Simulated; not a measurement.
Reactions of C$_{2}$H$_{4}$AlClSi (`C#C[SiH2][AlH][Cl]`).

Gas-phase electronic energies from the program, PBE0-D4/def2-TZVP geometries. CCSD(T)/CBS is the MP2 limit (def2-TZVPP, def2-QZVPP) plus CCSD(T) − MP2 in def2-TZVPP, frozen cores. This one scheme is used for every species. Functionals use def2-TZVPP. For Ge outer-core shells are correlated without core-valence functions, which leaves a few kJ/mol of doubt a bond. Scalar relativity is left out up to krypton. Each species was taken in one conformer, which may not be the lowest. Close contacts that the SMILES don't draw, and that count in the energies: H···Al 1.99 Å in `B[NH][AlH][Cl]`.

```json
{"reaction": "`C#C[SiH2][AlH][Cl]` + `C[O][GeH]([F])[F]` → `C#[C][Ge]([F])([F])[O]C` + `[SiH3][AlH][Cl]`", "CCSD(T)/CBS(def2) (kJ/mol)": "21"}
{"reaction": "`C#C[SiH2][AlH][Cl]` + `BN` → `B[NH][AlH][Cl]` + `C#C[SiH3]`", "CCSD(T)/CBS(def2) (kJ/mol)": "?"}
{"reaction": "`C#C[SiH2][AlH][Cl]` + H–F → `C#CF` + `[SiH3][AlH][Cl]`", "CCSD(T)/CBS(def2) (kJ/mol)": "?"}
{"reaction": "`C#C[SiH2][AlH][Cl]` + `S[SiH]1CO1` → `[Cl][AlH][SiH]1CO1` + `C#C[SiH2]S`", "CCSD(T)/CBS(def2) (kJ/mol)": "9"}
{"reaction": "`C#C[SiH2][AlH][Cl]` + `OBS` → `C#C[SiH2][AlH2]` + `OB(S)Cl`", "CCSD(T)/CBS(def2) (kJ/mol)": "91"}
{"reaction": "`C#C[SiH2][AlH][Cl]` + `C#N` → `N#[C][AlH][Cl]` + `C#C[SiH3]`", "CCSD(T)/CBS(def2) (kJ/mol)": "-61"}
{"reaction": "`C#C[SiH2][AlH][Cl]` + `N[SiH3]` → `[SiH3][NH][AlH][Cl]` + `C#C[SiH3]`", "CCSD(T)/CBS(def2) (kJ/mol)": "-104"}
{"reaction": "`C#C[SiH2][AlH][Cl]` + H₂O → `[OH][AlH][Cl]` + `C#C[SiH3]`", "CCSD(T)/CBS(def2) (kJ/mol)": "-136"}
{"reaction": "`C#C[SiH2][AlH][Cl]` + H₂S → `C#C[SiH2]S` + `[AlH2][Cl]`", "CCSD(T)/CBS(def2) (kJ/mol)": "-49"}
{"reaction": "`C#C[SiH2][AlH][Cl]` + PH₃ → `C#C[SiH2]P` + `[AlH2][Cl]`", "CCSD(T)/CBS(def2) (kJ/mol)": "?"}
```

(1) Fill in the missing values. (Best estimate.)

Largest T1 diagnostic: 0.015, for `[Cl][AlH][SiH]1CO1`.

Results:

(1) Computed: `C#C[SiH2][AlH][Cl]` + `BN` → `B[NH][AlH][Cl]` + `C#C[SiH3]`: -72.1 kJ/mol; `C#C[SiH2][AlH][Cl]` + H–F → `C#CF` + `[SiH3][AlH][Cl]`: +182.6 kJ/mol; `C#C[SiH2][AlH][Cl]` + PH₃ → `C#C[SiH2]P` + `[AlH2][Cl]`: -14.6 kJ/mol.

Wall-clock times of runs on species here (2 to 11 atoms): PBE0-D4/def2-TZVPP single point (25 runs), 0.15 to 20 s each on 2 to 4 threads, plus one NVIDIA H100 GPU for one of the runs; PBE0-D4/def2-TZVP vibrational analysis (25 runs), 0.8 s to 4.1 min each on 2 to 4 threads, plus one NVIDIA H100 GPU for one of the runs. They ran on various AMD EPYC, Arm Neoverse and Intel Xeon processors (where recorded). Some hosts and some GPUs were shared, and the program was a development build.
